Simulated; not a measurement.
Ti14+, 8 electrons, occupied as [He] 2s2 2p3.75 3d0.25 (fractional occupations, a model configuration).

Method: non-relativistic Kohn-Sham, LDA (Slater exchange, Perdew-Wang correlation), spin-unpolarised, spherical densities, point nucleus; computed with a radial shooting solver on a logarithmic mesh with Libxc functionals.

Energy parts (eV):
| part | energy |
|---|---|
| total | -19667.009 |
| kinetic | 19650.659 |
| electron-nucleus | -42252.708 |
| Hartree | 3630.271 |
| exchange-correlation | -695.231 |

Orbitals (lengths in bohr, moments of r in powers of bohr; <r^-3> diverges for s and p1/2; r(90%) holds 90 % of the orbital's charge):
orbital  occ.  eigenvalue (eV)  r(90%)  <r^-3>
1s          2        -5378.227   0.125       -
2s          2        -989.5612   0.479       -
2p       3.75        -918.7414   0.440   295.3
3d       0.25        -328.6994    1.02   10.32

The highest occupied level is 3d at -328.70 eV. The density falls to 0.001 e/bohr^3 at r = 1.36 bohr. Virial ratio -V/T = 2.00083.

Timing: the calculation behind this took 0.04 s of wall time on one thread (processor not recorded).
